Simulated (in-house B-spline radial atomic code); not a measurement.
Ionisation energies with and without relativity, with size and susceptibility from the Dirac run. Dirac energy differences include first-order Breit, QED and recoil terms. NIST's values go from ground level to ground level; the uncertainty of those that are theory runs from under 0.1 % in few-electron ions to several per cent in heavy many-electron ones. Computed with a radial B-spline atomic code at the basis-set limit: non-relativistic Hartree-Fock and Dirac-Hartree-Fock, averages of the configuration (point nuclei without relativity, finite nuclei with it).

| ion | configuration | configuration after | ionisation non-relativistic (eV) | ionisation Dirac Breit and QED (eV) | tabulated value (eV) | tabulated kind | radius at density 0.001 (bohr) | diamagnetic susceptibility (10⁻⁶ cm³/mol) |
| --- | --- | --- | --- | --- | --- | --- | --- | --- |
| Mn | [Ar] 3d5 4s2 | [Ar] 3d5 4s1 | 6.562 | 6.636 | 7.434038 | measured | 4.65 | -33.709 |
| Sn | [Kr] 4d10 5s2 5p2 | [Kr] 4d10 5s2 5p1 | ? | ? | ? | measured | ? | ? |
| Hf | [Xe] 4f14 5d2 6s2 | [Xe] 4f14 5d1 6s2 | 6.855 | 5.444 | 6.82507 | measured | 5.066 | -59.344 |
| Ra | [Rn] 7s2 | [Rn] 7s1 | 3.907 | 4.351 | 5.278424 | measured | 5.572 | -92.321 |
| Pa | [Rn] 5f2 6d1 7s2 | [Rn] 5f2 7s2 | ? | ? | ? | semi-empirical | ? | ? |
| Am | [Rn] 5f7 7s2 | [Rn] 5f7 7s1 | 4.245 | 4.997 | 5.97381 | measured | 5.292 | -80.148 |

(1) Fill in the row of Sn.

(2) Fill in the row of Pa.

Answers

(1) ionisation non-relativistic (eV): 6.418; ionisation Dirac Breit and QED (eV): 6.366; tabulated value (eV): 7.343918; radius at density 0.001 (bohr): 4.786; diamagnetic susceptibility (10⁻⁶ cm³/mol): -49.247.

(2) ionisation non-relativistic (eV): 6.311; ionisation Dirac Breit and QED (eV): 4.491; tabulated value (eV): 5.89; radius at density 0.001 (bohr): 5.511; diamagnetic susceptibility (10⁻⁶ cm³/mol): -88.317.

Cost: 24 timed runs behind this needed 0.07 to 3.2 s of wall time each (median 0.77 s), on one thread (processor not recorded).
